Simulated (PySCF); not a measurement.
**Spectroscopy problems**

No solvent, non-relativistic, averaged over atoms made equivalent by symmetry, fast rotation or ring inversion, a single conformation. GFN2-xTB geometry; shieldings: GIAO PBE0/pcSseg-1; couplings computed with B3LYP/pcJ-1 (spin–dipole term left out of most H,H and C,H couplings); PySCF 2.14.

δ = σ(ref) − σ, references computed at the same level: 1H and 13C against TMS. Multiplet labels drop J under 1 Hz and among equivalent protons, and merge close values. Unscaled 3J(H,H) run several per cent high. Splittings of carbon signals by F and P are missing where no couplings were computed. Where no couplings were computed, multiplicities follow the n + 1 count of equivalent neighbours, and m marks all less simple cases (inequivalent or close neighbours, rings, F or P nearby). One-bond C–F couplings are unscaled and too large by tens of Hz. Shifts are as computed. Against solution values, carbons near 30 ppm lie about +3 ppm off and those near 130 ppm about +5 ppm (rms about the fit 2.1 ppm; single classes can miss by 10 ppm). Of 1328 compounds with measured shifts, 309 miss one by over three times the rms of a fit or turn the order of signals round; such compounds aren't used in these exercises. Signals without a measured value on file couldn't be tested in this way; 1H shifts scatter by 0.2 ppm about their fit, and single ones miss by 0.5 ppm.

Question: C4HF6N. 1H NMR (600 MHz, computed): δ 5.61 (m, 1H). 13C{1H} NMR (computed): δ 128.0 (C), 118.9 (C), 115.0 (C), 81.2 (CH). What is it?

Answer: `N#C[C@H](F)C(F)(F)C(F)(F)F`. The formula gives 2 degrees of unsaturation (no ring in the answer). 4 carbon signals for 4 carbons: no two carbons are equivalent. Carbon types of the structure: 3 × C, 1 × CH, which accounts for all hydrogens. δC 128.0: CF3 carbon; 3 electronegative neighbours deshield it. δC 118.9: fully substituted sp3 carbon bonded to 2 F; 2 electronegative neighbours deshield it. δC 115.0: nitrile carbon; this is the usual window of a C≡N carbon, which has no attached hydrogen. δC 81.2: sp3 CH bonded to F, α to a nitrile; deshielded by the electronegative neighbour.

This is the structure that produced the data. Such data don't tell enantiomers apart.

Question: C4H5F. 1H NMR (600 MHz, computed): δ 6.63 (ddq, J = 5.4, 3.4, 1.5 Hz, 1H), 6.43 (ddd, J = 3.4, 2.0, 1.1 Hz, 1H), 5.54 (m, 1H), 2.91 (m, 1H), 2.83 (m, 1H). 13C{1H} NMR (computed): δ 149.6 (CH, d, J = 14.9 Hz), 147.4 (CH, d, J = 16.7 Hz), 90.5 (CH, d, J = 269.2 Hz), 42.5 (CH2, d, J = 20.4 Hz). Give a structure.

Answer: `F[C@H]1C=CC1`. The formula gives 2 degrees of unsaturation (1 ring in the answer). 4 carbon signals for 4 carbons: no two carbons are equivalent. Carbon types of the structure: 3 × CH, 1 × CH2, which accounts for all hydrogens. δC 149.6, 147.4: alkene CH; the olefinic region. δC 90.5: allylic sp3 CH bonded to F; deshielded by the electronegative neighbour. δC 42.5: allylic sp3 CH2; a saturated carbon with 2 carbon neighbours and no heteroatom attached. δH 6.63, 6.43: hydrogen on an alkene CH; attached to an sp2 carbon and in the plane of the double bond. The protons at 6.43 and 6.63 share a coupling of 3.4 Hz (vicinal, cis across C=C).

The data come from this structure; uniqueness wasn't tested. Such data don't tell enantiomers apart.

Wall time of the runs: PBE0/pcSseg-1 NMR shielding (2 runs, 10 to 12 atoms), 16 to 29 s each; B3LYP/pcJ-1 indirect spin-spin coupling (10 atoms), 26 s. They ran on one thread of Arm Neoverse N1 or Arm Neoverse V1. Each time covers all that its run computed. The hosts were shared with other jobs.
